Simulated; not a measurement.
Reactions of CH₈OSSi₂ (`CS[SiH2]O[SiH3]`).

Gas-phase electronic energies from the program, PBE0-D4/def2-TZVP geometries. CBS: MP2 limit from def2 TZ/QZ plus the TZ coupled-cluster correction, frozen cores. This one scheme is used for every species. Each species was taken in one conformer, which may not be the lowest.

Order these by ΔE at CCSD(T)/CBS, lowest first. (An estimate is asked.)
A. `CS[SiH2]O[SiH3]` + `CBCF` → `CB[SiH2]SC` + `FCO[SiH3]`
B. `CS[SiH2]O[SiH3]` + H₂O → `CS[SiH2]O` + `O[SiH3]`
C. `CS[SiH2]O[SiH3]` + `CC(=O)[SiH2]N` → `CS[SiH2][SiH2]N` + `CC(=O)O[SiH3]`
D. `CS[SiH2]O[SiH3]` + `C[Si](C)(N)N` → `C[Si](N)(N)[SiH3]` + `CO[SiH2]SC`
E. `CS[SiH2]O[SiH3]` + `N[SiH](N)O` → `N[SiH](N)O[SiH3]` + `CS[SiH2]O`
F. `CS[SiH2]O[SiH3]` + `O[BH][AlH][F]` → `CS[SiH2]BO` + `[F][AlH][O][SiH3]`
G. `CS[SiH2]O[SiH3]` + `NN` → `CNN` + `[SiH3]O[SiH2]S`

F (-14.4 kcal/mol), E (-0.1 kcal/mol), G (+2.8 kcal/mol), B (+5.4 kcal/mol), C (+19.0 kcal/mol), A (+45.1 kcal/mol), D (+50.8 kcal/mol).

Largest T1 diagnostic: 0.014, for `CC(=O)O[SiH3]`.

Wall times of runs on species here: PBE0-D4/def2-TZVP vibrational analysis (15 runs), 0.8 s to 4.3 min each. They ran on 2 to 4 threads of various AMD EPYC, Arm Neoverse and Intel Xeon processors (where recorded), plus one NVIDIA H100 GPU for one of the runs. Some shared hosts and GPUs; development build.
